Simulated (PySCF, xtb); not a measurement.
C2H9FOSi2, SMILES OCC[SiH2][SiH2]F. The values are those of a single conformer.

Harmonic wavenumbers (cm⁻¹) from GFN2-xTB in xtb at its own minimum, in rising order: 43, 121, 135, 168, 173, 234, 345, 367, 428, 468, 474, 584, 654, 682, 699, 753, 757, 780, 793, 818, 967, 984, 1081, 1134, 1196, 1243, 1299, 1362, 1472, 1500, 2139, 2188, 2224, 2295, 2863, 2899, 2997, 3009, 3569.

Problem. What does B3LYP-D3(BJ)/def2-SVP (PySCF) give at its own minimum? (An estimate is asked for; the answer gives what the named calculation found.)

Solution. 37, 115, 145, 167, 187, 238, 324, 367, 444, 452, 566, 637, 689, 725, 794, 827, 842, 910, 934, 948, 957, 1003, 1089, 1135, 1210, 1273, 1299, 1416, 1436, 1509, 2190, 2212, 2222, 2240, 2980, 3019, 3046, 3100, 3832. Paired by order, the mean absolute difference is 49 cm⁻¹ and the zero-point energies are 65.6 and 67.9 kcal/mol.
